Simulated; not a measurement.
Input (wB97X-V/def2-TZVPD):

Input:
```yaml
crystal:
  periodic: [false, false, false]
  atoms:
    - {symbol: C, position_ang: [-1.94061099, 0.06618465, 0.16280738]}
    - {symbol: C, position_ang: [-0.62160910, -0.19048436, -0.42344593]}
    - {symbol: O, position_ang: [-0.10581581, -0.62061179, -1.34929392]}
    - {symbol: O, position_ang: [0.52589623, 0.45781394, 0.69306681]}
    - {symbol: C, position_ang: [1.95413285, 0.15304180, 0.49379757]}
    - {symbol: H, position_ang: [-2.69327212, -0.24422316, -0.56097742]}
    - {symbol: H, position_ang: [-2.04311369, 1.12903427, 0.38740779]}
    - {symbol: H, position_ang: [-2.05625239, -0.50909661, 1.08408693]}
    - {symbol: H, position_ang: [2.11213893, 0.15037017, -0.57922365]}
    - {symbol: H, position_ang: [2.51390368, 0.95774325, 0.96147219]}
    - {symbol: H, position_ang: [2.18181966, -0.81658684, 0.92807905]}
    - {symbol: H, position_ang: [0.27265613, 0.46268908, 1.63001780]}
basis:
  gaussian:
    orbitals: def2-TZVPD
hamiltonian:
  xc: {name: wB97X-V}
total_charge: 1
output: {forces: true}
```

Output:

```
Functional definition: wB97X-V
integrals: 0.23 GiB planned
1247 factors; their error is unknown
integrals: 0.26 GiB planned
495 factors; integrals over basis functions are off by at most 2.0e-5 eV
mean field: 2.17 GiB planned
mean field evaluation 1: about -7303.2266 eV, gradient 7.2e1 eV
mean field evaluation 2: about -7303.4238 eV, gradient 7.4e1 eV
mean field evaluation 4: about -7311.7999 eV, gradient 3.7e0 eV
mean field evaluation 8: about -7311.8344 eV, gradient 2.2e-1 eV
mean field evaluation 16: about -7311.8135 eV, gradient 6.9e-4 eV
mean field -7311.81347176 eV, -268.7041889621 hartree, gradient 4.6e-5 eV, S^2 0.000000; 0 other end points of the search recorded, 0 dependent functions left out
the calculation of the forces begins
reference -7311.81346945 eV, -268.7041888770 hartree; 20, 20 occupied and 234, 234 virtual orbitals, 1247 factors
Total energy: -7311.81346945 eV, -268.7041888770 hartree
Atom 0 at    -1.940611     0.066185     0.162807 Å, force    -0.111997     0.040067     0.108271 eV/Å
Atom 1 at    -0.621609    -0.190484    -0.423446 Å, force     0.307430     0.058505     0.035621 eV/Å
Atom 2 at    -0.105816    -0.620612    -1.349294 Å, force     0.028291     0.018066     0.059783 eV/Å
Atom 3 at     0.525896     0.457814     0.693067 Å, force    -0.135684    -0.127311    -0.152182 eV/Å
Atom 4 at     1.954133     0.153042     0.493798 Å, force    -0.191423     0.043512     0.029989 eV/Å
Atom 5 at    -2.693272    -0.244223    -0.560977 Å, force    -0.026666    -0.023540    -0.054959 eV/Å
Atom 6 at    -2.043114     1.129034     0.387408 Å, force     0.014329     0.068304    -0.004546 eV/Å
Atom 7 at    -2.056252    -0.509097     1.084087 Å, force     0.015711    -0.047346     0.046930 eV/Å
Atom 8 at     2.112139     0.150370    -0.579224 Å, force     0.013861    -0.000171    -0.105537 eV/Å
Atom 9 at     2.513904     0.957743     0.961472 Å, force     0.046275     0.059800     0.038695 eV/Å
Atom 10 at     2.181820    -0.816587     0.928079 Å, force     0.014083    -0.084919     0.041567 eV/Å
Atom 11 at     0.272656     0.462689     1.630018 Å, force     0.025790    -0.004966    -0.043633 eV/Å
Dipole moment:    -0.185830     0.138978     0.668513 e Å
```
